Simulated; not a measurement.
Species: neutral lanthanum. Configuration: [Xe] 5d1 6s2.

Calculated with a radial shooting solver on a logarithmic mesh with Libxc functionals: non-relativistic Kohn-Sham, PBE, spin-polarised, spherical densities, point nucleus; open shells are filled with parallel spins first (spin-orbit coupling, left out, can overturn this in heavy ions); relativity is left out, which matters for an element this heavy.

Energy parts (hartree):
total: -8223.3199
kinetic: 8220.5762
electron-nucleus: -19462.6930
Hartree: 3215.3102
exchange-correlation: -196.5133

Orbitals (lengths in bohr, moments of r in powers of bohr):
orbital  occ.  eigenvalue (hartree)      <r^4>
1s up       1             -1356.953  2.277e-06
1s down     1             -1356.953  2.277e-06
2s up       1             -209.9912  0.0003965
2s down     1             -209.9901  0.0003965
2p up       3             -198.3861  0.0002559
2p down     3             -198.3852  0.0002559
3s up       1             -44.89897    0.01580
3s down     1             -44.89843    0.01580
3p up       3             -39.90976    0.01484
3p down     3             -39.90919    0.01484
3d up       5             -30.62121    0.01145
3d down     5             -30.62032    0.01145
4s up       1              -9.02642     0.4033
4s down     1              -9.02496     0.4033
4p up       3              -7.18144     0.4772
4p down     3              -7.18004     0.4771
4d up       5              -3.95755     0.7400
4d down     5              -3.95609     0.7388
5s up       1              -1.32678      12.97
5s down     1              -1.31346      12.81
5p up       3              -0.82891      21.85
5p down     3              -0.81253      21.63
5d up       1              -0.14537      176.8
5d down     0              -0.12695      201.7
6s up       1              -0.13188      851.5
6s down     1              -0.12255      939.5
6p up       0              -0.05519       2544
6p down     0              -0.05009       2931

The highest occupied level is 6s down at -3.335 eV. The configuration is held as typed, so some empty levels lie below it. Summed over all electrons, <r^2> = 99.15 bohr^2, which gives a Langevin (diamagnetic) susceptibility term of -78.5 x 10^-6 cm^3/mol. For comparison, the ionisation energy in NIST's Atomic Spectra Database is 5.577 eV (measured). In exact Kohn-Sham theory the highest level is minus the ionisation energy, but local and semilocal functionals leave it too shallow, through self-interaction and a potential that decays too fast; potentials with the right tail come closer. The electron density at the nucleus is 1.312e+05 e/bohr^3. Spin moment in Bohr magnetons: 1. Virial ratio -V/T = 2.00033. The density falls to 0.001 e/bohr^3 at r = 5.54 bohr. The spin density at the nucleus is -0.1142 e/bohr^3 (1s 0.0007, 2s -0.0296, 3s -0.0151, 4s 0.0615, 5s -0.5284, 6s 0.3967).

Run on one thread of a shared host, so times are rough (Arm Neoverse V2): 0.22 s of CPU time, 0.22 s wall, 14 iterations on 2728 mesh points.
